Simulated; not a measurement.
**Nudged elastic band run: BBrClH$_{5}$N$_{2}$**

Input file:

```yaml
crystal:
  periodic: [false, false, false]
  atoms:
    - { symbol: B, position_ang: [-0.009463, -0.318212, -0.301489] }
    - { symbol: Cl, position_ang: [-0.029611, -0.549392, 1.502136] }
    - { symbol: "N", position_ang: [1.242344, -0.208913, -0.922619] }
    - { symbol: H, position_ang: [2.097328, -0.254393, -0.411501] }
    - { symbol: H, position_ang: [1.355683, -0.072231, -1.904697] }
    - { symbol: "N", position_ang: [-1.246947, -0.26056, -0.957236] }
    - { symbol: H, position_ang: [-2.113262, -0.340389, -0.469977] }
    - { symbol: H, position_ang: [-1.338148, -0.128259, -1.942185] }
    - { symbol: Br, position_ang: [-0.248469, 3.512436, 2.314689] }
    - { symbol: H, position_ang: [-0.173056, 2.106311, 2.221182] }
basis:
  gaussian: { orbitals: def2-SVP }
hamiltonian:
  xc: hf
neb:
  order_check: false
  images: 9
  f_tol: 0.05
  max_iterations: 60
  final_atoms:
    - { symbol: B, position_ang: [-0.04803821, 0.67054044, -0.69590755] }
    - { symbol: Cl, position_ang: [-0.08010335, -0.17747084, 3.2472489] }
    - { symbol: "N", position_ang: [1.22096064, 0.13180195, -0.93594222] }
    - { symbol: H, position_ang: [1.35760331, -0.77858526, -1.32412599] }
    - { symbol: H, position_ang: [2.06420566, 0.60678792, -0.69717499] }
    - { symbol: "N", position_ang: [-1.26834494, 0.05248388, -0.99121959] }
    - { symbol: H, position_ang: [-1.32970778, -0.86355946, -1.38495127] }
    - { symbol: H, position_ang: [-2.14985996, 0.47273908, -0.79078658] }
    - { symbol: Br, position_ang: [-0.12386714, 2.47194424, 0.13597432] }
    - { symbol: H, position_ang: [-0.10644923, 0.89971603, 2.56518797] }
  initial_path:
    images:
      - { positions_ang: [[-0.009463, -0.318212, -0.301489], [-0.029611, -0.549392, 1.502136], [1.242344, -0.208913, -0.922619], [2.097328, -0.254393, -0.411501], [1.355683, -0.072231, -1.904697], [-1.246947, -0.26056, -0.957236], [-2.113262, -0.340389, -0.469977], [-1.338148, -0.128259, -1.942185], [-0.248469, 3.512436, 2.314689], [-0.173056, 2.106311, 2.221182]] }
      - { positions_ang: [[-0.00766867, -0.25379931, -0.23831283], [-0.01966187, -0.41986975, 1.64616476], [1.26077674, -0.17408772, -0.89252912], [2.03692339, -0.39641862, -0.52695624], [1.44188992, 0.11592007, -1.74245137], [-1.26754892, -0.21318722, -0.91530189], [-2.09480011, -0.43878539, -0.49758939], [-1.39089057, 0.05062078, -1.8353824], [-0.2543884, 3.25711733, 1.98378976], [-0.16823252, 1.95888783, 2.14687171]] }
      - { positions_ang: [[-0.00587434, -0.18938663, -0.17513666], [-0.00971274, -0.2903475, 1.79019353], [1.27920949, -0.13926243, -0.86243923], [1.97651878, -0.53844424, -0.64241149], [1.52809684, 0.30407114, -1.58020573], [-1.28815085, -0.16581444, -0.87336777], [-2.07633821, -0.53718178, -0.52520178], [-1.44363313, 0.22950057, -1.7285798], [-0.26030779, 3.00179867, 1.65289052], [-0.16340904, 1.81146465, 2.07256141]] }
      - { positions_ang: [[-0.00408001, -0.12497394, -0.11196049], [0.0002364, -0.16082526, 1.93422229], [1.29764223, -0.10443715, -0.83234935], [1.91611417, -0.68046986, -0.75786673], [1.61430376, 0.49222221, -1.4179601], [-1.30875277, -0.11844167, -0.83143366], [-2.05787632, -0.63557816, -0.55281417], [-1.4963757, 0.40838035, -1.6217772], [-0.26622719, 2.74648, 1.32199128], [-0.15858556, 1.66404148, 1.99825112]] }
      - { positions_ang: [[-0.00228568, -0.06056125, -0.04878432], [0.01018553, -0.03130301, 2.07825106], [1.31607497, -0.06961187, -0.80225946], [1.85570955, -0.82249547, -0.87332198], [1.70051068, 0.68037327, -1.25571446], [-1.3293547, -0.07106889, -0.78949954], [-2.03941443, -0.73397455, -0.58042656], [-1.54911827, 0.58726013, -1.5149746], [-0.27214658, 2.49116133, 0.99109204], [-0.15376208, 1.5166183, 1.92394082]] }
      - { positions_ang: [[-0.00049135, 0.00385143, 0.01439185], [0.02013466, 0.09821924, 2.22227982], [1.33450772, -0.03478658, -0.77216958], [1.79530494, -0.96452109, -0.98877722], [1.7867176, 0.86852434, -1.09346883], [-1.34995662, -0.02369611, -0.74756543], [-2.02095253, -0.83237094, -0.60803895], [-1.60186083, 0.76613992, -1.408172], [-0.27806598, 2.23584266, 0.6601928], [-0.1489386, 1.36919513, 1.84963053]] }
      - { positions_ang: [[-0.01000072, 0.13718924, -0.12766803], [8.706e-05, 0.04308122, 2.42727364], [1.3117983, -0.00146888, -0.80492411], [1.70776462, -0.92733393, -1.05584697], [1.84221521, 0.81617706, -1.01421006], [-1.33363429, -0.00846011, -0.79629626], [-1.88270358, -0.83860864, -0.76342141], [-1.71146066, 0.70745975, -1.28469492], [-0.24722621, 2.28306298, 0.55534911], [-0.14044072, 1.27529931, 1.99274201]] }
      - { positions_ang: [[-0.01951009, 0.27052704, -0.26972791], [-0.01996054, -0.01205679, 2.63226745], [1.28908889, 0.03184883, -0.83767864], [1.62022429, -0.89014676, -1.12291673], [1.89771282, 0.76382977, -0.93495129], [-1.31731195, 0.00677589, -0.84502709], [-1.74445463, -0.84484635, -0.91880388], [-1.82106048, 0.64877958, -1.16121783], [-0.21638645, 2.3302833, 0.45050541], [-0.13194285, 1.18140349, 2.1358535]] }
      - { positions_ang: [[-0.02901947, 0.40386484, -0.41178779], [-0.04000815, -0.06719481, 2.83726127], [1.26637947, 0.06516654, -0.87043316], [1.53268396, -0.8529596, -1.18998648], [1.95321044, 0.71148249, -0.85569253], [-1.30098961, 0.02201189, -0.89375793], [-1.60620568, -0.85108405, -1.07418634], [-1.93066031, 0.59009942, -1.03774075], [-0.18554668, 2.37750361, 0.34566171], [-0.12344498, 1.08750767, 2.27896499]] }
      - { positions_ang: [[-0.03852884, 0.53720264, -0.55384767], [-0.06005575, -0.12233282, 3.04225509], [1.24367006, 0.09848424, -0.90318769], [1.44514364, -0.81577243, -1.25705623], [2.00870805, 0.65913521, -0.77643376], [-1.28466727, 0.03724788, -0.94248876], [-1.46795673, -0.85732175, -1.2295688], [-2.04026014, 0.53141925, -0.91426366], [-0.15470691, 2.42472393, 0.24081802], [-0.1149471, 0.99361185, 2.42207648]] }
      - { positions_ang: [[-0.04803821, 0.67054044, -0.69590755], [-0.08010335, -0.17747084, 3.2472489], [1.22096064, 0.13180195, -0.93594222], [1.35760331, -0.77858526, -1.32412599], [2.06420566, 0.60678792, -0.69717499], [-1.26834494, 0.05248388, -0.99121959], [-1.32970778, -0.86355946, -1.38495127], [-2.14985996, 0.47273908, -0.79078658], [-0.12386714, 2.47194424, 0.13597432], [-0.10644923, 0.89971603, 2.56518797]] }
```

Launched with:

```bash
$ dft run input.yaml --threads 2 --pin off --max-ram 3072MiB --backend cpu --events-out ev --progress --plain --runs-dir out
```

Output, in part (warnings, iteration lines):

```
NEB end point (image 0): max|allowed force component| = 2.272e-2 eV/Å (the criterion of neb.relax_end_points is 1.000e-2)
NEB end point (image 10): max|allowed force component| = 2.344e-2 eV/Å (the criterion of neb.relax_end_points is 1.000e-2)
NEB iter   1: max|band force component| = 1.479e1 eV/Å  barrier→ = 6.2276 eV  barrier← = 6.0724 eV  Δτ_max = 0.2000 Å  (392 SCF iters)
NEB iter   2: max|band force component| = 2.623e0 eV/Å  barrier→ = 3.5831 eV  barrier← = 3.4279 eV  Δτ_max = 0.2000 Å  (290 SCF iters)
NEB iter   3: max|band force component| = 2.089e0 eV/Å  barrier→ = 2.9743 eV  barrier← = 2.8191 eV  Δτ_max = 0.2000 Å  (293 SCF iters)
NEB iter   4: max|band force component| = 1.833e0 eV/Å  barrier→ = 2.6228 eV  barrier← = 2.4676 eV  Δτ_max = 0.1982 Å  (290 SCF iters)
NEB iter   5: max|band force component| = 1.221e0 eV/Å  barrier→ = 2.2449 eV  barrier← = 2.0897 eV  Δτ_max = 0.1977 Å  (293 SCF iters)
NEB iter   6: max|band force component| = 1.983e0 eV/Å  barrier→ = 2.0113 eV  barrier← = 1.8561 eV  Δτ_max = 0.1012 Å  (300 SCF iters)
NEB iter   7: max|band force component| = 2.177e0 eV/Å  barrier→ = 2.0490 eV  barrier← = 1.8938 eV  Δτ_max = 0.0504 Å  (289 SCF iters)
NEB iter   8: max|band force component| = 1.958e0 eV/Å  barrier→ = 2.0229 eV  barrier← = 1.8677 eV  Δτ_max = 0.0501 Å  (297 SCF iters)
NEB iter   9: max|band force component| = 1.491e0 eV/Å  barrier→ = 1.9182 eV  barrier← = 1.7630 eV  Δτ_max = 0.1000 Å  (284 SCF iters)
NEB iter  10: max|band force component| = 7.838e-1 eV/Å  barrier→ = 1.8933 eV  barrier← = 1.7380 eV  Δτ_max = 0.2000 Å  (295 SCF iters)
NEB iter  11: max|band force component| = 6.356e-1 eV/Å  barrier→ = 2.2719 eV  barrier← = 2.1167 eV  Δτ_max = 0.1994 Å  (300 SCF iters)
NEB iter  12: max|band force component| = 1.170e0 eV/Å  barrier→ = 2.4629 eV  barrier← = 2.3076 eV  Δτ_max = 0.1030 Å  (300 SCF iters)
NEB iter  13: max|band force component| = 1.289e0 eV/Å  barrier→ = 2.3837 eV  barrier← = 2.2285 eV  Δτ_max = 0.0504 Å  (303 SCF iters)
NEB iter  14: max|band force component| = 1.451e0 eV/Å  barrier→ = 2.2351 eV  barrier← = 2.0799 eV  Δτ_max = 0.0252 Å  (310 SCF iters)
NEB iter  15: max|band force component| = 1.460e0 eV/Å  barrier→ = 2.1501 eV  barrier← = 1.9948 eV  Δτ_max = 0.0127 Å  (306 SCF iters)
NEB iter  16: max|band force component| = 1.274e0 eV/Å  barrier→ = 2.1132 eV  barrier← = 1.9580 eV  Δτ_max = 0.0125 Å  (293 SCF iters)
NEB iter  17: max|band force component| = 1.221e0 eV/Å  barrier→ = 2.0994 eV  barrier← = 1.9442 eV  Δτ_max = 0.0250 Å  (286 SCF iters)
NEB iter  18: max|band force component| = 1.133e0 eV/Å  barrier→ = 2.0322 eV  barrier← = 1.8770 eV  Δτ_max = 0.0500 Å  (296 SCF iters)
NEB iter  19: max|band force component| = 1.197e0 eV/Å  barrier→ = 1.9092 eV  barrier← = 1.7540 eV  Δτ_max = 0.0500 Å  (306 SCF iters)
NEB iter  20: max|band force component| = 1.335e0 eV/Å  barrier→ = 1.7922 eV  barrier← = 1.6370 eV  Δτ_max = 0.1000 Å  (305 SCF iters)
NEB iter  21: max|band force component| = 1.224e0 eV/Å  barrier→ = 1.6141 eV  barrier← = 1.4588 eV  Δτ_max = 0.1998 Å  (299 SCF iters)
NEB iter  22: max|band force component| = 4.899e0 eV/Å  barrier→ = 1.9109 eV  barrier← = 1.7557 eV  Δτ_max = 0.1000 Å  (297 SCF iters)
NEB iter  23: max|band force component| = 5.284e-1 eV/Å  barrier→ = 1.5032 eV  barrier← = 1.3479 eV  Δτ_max = 0.1977 Å  (302 SCF iters)
NEB iter  24: max|band force component| = 8.345e-1 eV/Å  barrier→ = 2.0959 eV  barrier← = 1.9407 eV  Δτ_max = 0.1012 Å  (306 SCF iters)
NEB iter  25: max|band force component| = 6.913e-1 eV/Å  barrier→ = 2.1713 eV  barrier← = 2.0161 eV  Δτ_max = 0.1011 Å  (301 SCF iters)
NEB iter  26: max|band force component| = 5.956e-1 eV/Å  barrier→ = 2.1337 eV  barrier← = 1.9785 eV  Δτ_max = 0.1012 Å  (305 SCF iters)
NEB iter  27: max|band force component| = 5.871e-1 eV/Å  barrier→ = 2.1657 eV  barrier← = 2.0105 eV  Δτ_max = 0.1014 Å  (299 SCF iters)
NEB iter  28: max|band force component| = 5.947e-1 eV/Å  barrier→ = 2.1539 eV  barrier← = 1.9987 eV  Δτ_max = 0.0505 Å  (295 SCF iters)
NEB iter  29: max|band force component| = 5.799e-1 eV/Å  barrier→ = 2.2359 eV  barrier← = 2.0807 eV  Δτ_max = 0.0502 Å  (311 SCF iters)
NEB iter  30: max|band force component| = 6.194e-1 eV/Å  barrier→ = 2.2214 eV  barrier← = 2.0661 eV  Δτ_max = 0.0501 Å  (314 SCF iters)
NEB iter  31: max|band force component| = 6.720e-1 eV/Å  barrier→ = 2.2524 eV  barrier← = 2.0972 eV  Δτ_max = 0.1006 Å  (304 SCF iters)
NEB iter  32: max|band force component| = 7.201e-1 eV/Å  barrier→ = 2.3330 eV  barrier← = 2.1778 eV  Δτ_max = 0.1006 Å  (310 SCF iters)
NEB iter  33: max|band force component| = 7.086e-1 eV/Å  barrier→ = 2.4862 eV  barrier← = 2.3310 eV  Δτ_max = 0.1015 Å  (308 SCF iters)
NEB iter  34: max|band force component| = 6.587e-1 eV/Å  barrier→ = 2.6327 eV  barrier← = 2.4775 eV  Δτ_max = 0.1006 Å  (308 SCF iters)
NEB iter  35: max|band force component| = 7.218e-1 eV/Å  barrier→ = 2.7094 eV  barrier← = 2.5542 eV  Δτ_max = 0.0503 Å  (302 SCF iters)
NEB iter  36: max|band force component| = 5.536e-1 eV/Å  barrier→ = 2.6109 eV  barrier← = 2.4557 eV  Δτ_max = 0.0501 Å  (304 SCF iters)
NEB iter  37: max|band force component| = 1.030e0 eV/Å  barrier→ = 2.6132 eV  barrier← = 2.4580 eV  CI = image 6  Δτ_max = 0.0501 Å  (310 SCF iters)
NEB iter  38: max|band force component| = 9.676e-1 eV/Å  barrier→ = 2.6256 eV  barrier← = 2.4704 eV  CI = image 6  Δτ_max = 0.1003 Å  (302 SCF iters)
NEB iter  39: max|band force component| = 8.973e-1 eV/Å  barrier→ = 2.6305 eV  barrier← = 2.4753 eV  CI = image 6  Δτ_max = 0.1988 Å  (300 SCF iters)
NEB iter  40: max|band force component| = 8.678e-1 eV/Å  barrier→ = 2.5526 eV  barrier← = 2.3973 eV  CI = image 6  Δτ_max = 0.1964 Å  (299 SCF iters)
NEB iter  41: max|band force component| = 7.109e-1 eV/Å  barrier→ = 2.3892 eV  barrier← = 2.2340 eV  CI = image 6  Δτ_max = 0.1994 Å  (304 SCF iters)
NEB iter  42: max|band force component| = 1.024e0 eV/Å  barrier→ = 2.2131 eV  barrier← = 2.0579 eV  CI = image 6  Δτ_max = 0.1005 Å  (307 SCF iters)
NEB iter  43: max|band force component| = 8.501e-1 eV/Å  barrier→ = 2.2880 eV  barrier← = 2.1328 eV  CI = image 6  Δτ_max = 0.1012 Å  (303 SCF iters)
NEB iter  44: max|band force component| = 6.976e-1 eV/Å  barrier→ = 2.2623 eV  barrier← = 2.1070 eV  CI = image 6  Δτ_max = 0.1014 Å  (305 SCF iters)
NEB iter  45: max|band force component| = 3.249e-1 eV/Å  barrier→ = 2.2347 eV  barrier← = 2.0795 eV  CI = image 6  Δτ_max = 0.2000 Å  (299 SCF iters)
NEB iter  46: max|band force component| = 5.974e-1 eV/Å  barrier→ = 2.2791 eV  barrier← = 2.1239 eV  CI = image 6  Δτ_max = 0.1004 Å  (297 SCF iters)
NEB iter  47: max|band force component| = 3.757e-1 eV/Å  barrier→ = 2.2241 eV  barrier← = 2.0689 eV  CI = image 6  Δτ_max = 0.1006 Å  (305 SCF iters)
NEB iter  48: max|band force component| = 3.680e-1 eV/Å  barrier→ = 2.2073 eV  barrier← = 2.0521 eV  CI = image 6  Δτ_max = 0.1006 Å  (296 SCF iters)
NEB iter  49: max|band force component| = 4.939e-1 eV/Å  barrier→ = 2.2045 eV  barrier← = 2.0493 eV  CI = image 6  Δτ_max = 0.2000 Å  (287 SCF iters)
NEB iter  50: max|band force component| = 4.357e-1 eV/Å  barrier→ = 2.2029 eV  barrier← = 2.0477 eV  CI = image 6  Δτ_max = 0.1986 Å  (284 SCF iters)
NEB iter  51: max|band force component| = 2.789e-1 eV/Å  barrier→ = 2.2006 eV  barrier← = 2.0454 eV  CI = image 6  Δτ_max = 0.1928 Å  (276 SCF iters)
NEB iter  52: max|band force component| = 3.300e-1 eV/Å  barrier→ = 2.2009 eV  barrier← = 2.0457 eV  CI = image 6  Δτ_max = 0.0952 Å  (276 SCF iters)
NEB iter  53: max|band force component| = 2.317e-1 eV/Å  barrier→ = 2.2005 eV  barrier← = 2.0453 eV  CI = image 6  Δτ_max = 0.0967 Å  (266 SCF iters)
NEB iter  54: max|band force component| = 1.108e-1 eV/Å  barrier→ = 2.2005 eV  barrier← = 2.0453 eV  CI = image 6  Δτ_max = 0.1968 Å  (269 SCF iters)
NEB iter  55: max|band force component| = 1.438e-1 eV/Å  barrier→ = 2.2005 eV  barrier← = 2.0453 eV  CI = image 6  Δτ_max = 0.0964 Å  (264 SCF iters)
NEB iter  56: max|band force component| = 1.557e-1 eV/Å  barrier→ = 2.2002 eV  barrier← = 2.0450 eV  CI = image 6  Δτ_max = 0.0483 Å  (266 SCF iters)
NEB iter  57: max|band force component| = 1.154e-1 eV/Å  barrier→ = 2.2001 eV  barrier← = 2.0449 eV  CI = image 6  Δτ_max = 0.0483 Å  (262 SCF iters)
NEB iter  58: max|band force component| = 8.862e-2 eV/Å  barrier→ = 2.2001 eV  barrier← = 2.0449 eV  CI = image 6  Δτ_max = 0.0483 Å  (262 SCF iters)
NEB iter  59: max|band force component| = 8.155e-2 eV/Å  barrier→ = 2.2001 eV  barrier← = 2.0448 eV  CI = image 6  Δτ_max = 0.0483 Å  (265 SCF iters)
NEB iter  60: max|band force component| = 1.138e-1 eV/Å  barrier→ = 2.2001 eV  barrier← = 2.0448 eV  CI = image 6  Δτ_max = 0.0483 Å  (253 SCF iters)
Error: NEB band did not converge after 60 iterations: max|band force component| = 1.14e-1 eV/Å (threshold 5.0e-2); raise `neb.max_iterations` in a new run, which can start from the last band evaluated (`neb.initial_path`, with `crystal.atoms` and `neb.final_atoms` set to its first and last images), …
```

The run ended unconverged. The band didn't meet its force threshold, so its energies are provisional: the largest band force was still 0.11 eV/Å, and over the last iterations the top stayed at 2.20 eV. Neighbouring images lie up to 2.9 Å apart, so the band is torn or far too coarse. Inner images lie below an end point, which means an intermediate or an end that isn't the lowest structure nearby. The orbitals stay closed-shell, which can raise the energy where a bond breaks towards radicals; this wasn't checked here.

Final band (atoms are numbered from 1 in the order of the input):

```json
{"image": "0", "path coordinate (Å)": "0.00", "energy (kJ/mol)": "0.0", "B1–Cl2 (Å)": "1.82", "Br9–H10 (Å)": "1.41", "B1–Br9 (Å)": "4.64"}
{"image": "1", "path coordinate (Å)": "2.88", "energy (kJ/mol)": "-0.1", "B1–Cl2 (Å)": "1.80", "Br9–H10 (Å)": "1.41", "B1–Br9 (Å)": "4.51"}
{"image": "2", "path coordinate (Å)": "5.76", "energy (kJ/mol)": "7.6", "B1–Cl2 (Å)": "1.81", "Br9–H10 (Å)": "1.41", "B1–Br9 (Å)": "5.09"}
{"image": "3", "path coordinate (Å)": "8.68", "energy (kJ/mol)": "0.4", "B1–Cl2 (Å)": "1.80", "Br9–H10 (Å)": "1.41", "B1–Br9 (Å)": "4.45"}
{"image": "4", "path coordinate (Å)": "11.60", "energy (kJ/mol)": "0.0", "B1–Cl2 (Å)": "1.82", "Br9–H10 (Å)": "1.41", "B1–Br9 (Å)": "4.62"}
{"image": "5", "path coordinate (Å)": "14.52", "energy (kJ/mol)": "3.1", "B1–Cl2 (Å)": "1.81", "Br9–H10 (Å)": "1.41", "B1–Br9 (Å)": "4.85"}
{"image": "6", "path coordinate (Å)": "17.43", "energy (kJ/mol)": "212.3", "B1–Cl2 (Å)": "2.36", "Br9–H10 (Å)": "1.85", "B1–Br9 (Å)": "2.81"}
{"image": "7", "path coordinate (Å)": "19.81", "energy (kJ/mol)": "17.2", "B1–Cl2 (Å)": "3.68", "Br9–H10 (Å)": "2.82", "B1–Br9 (Å)": "1.99"}
{"image": "8", "path coordinate (Å)": "22.18", "energy (kJ/mol)": "14.2", "B1–Cl2 (Å)": "4.26", "Br9–H10 (Å)": "2.86", "B1–Br9 (Å)": "1.99"}
{"image": "9", "path coordinate (Å)": "24.56", "energy (kJ/mol)": "13.9", "B1–Cl2 (Å)": "4.30", "Br9–H10 (Å)": "2.86", "B1–Br9 (Å)": "1.99"}
{"image": "10", "path coordinate (Å)": "26.93", "energy (kJ/mol)": "15.0", "B1–Cl2 (Å)": "4.03", "Br9–H10 (Å)": "2.89", "B1–Br9 (Å)": "1.99"}
```

The run took 17 min on 2 threads of Arm Neoverse V1, with other jobs on the host, peak memory 0.3 GiB.
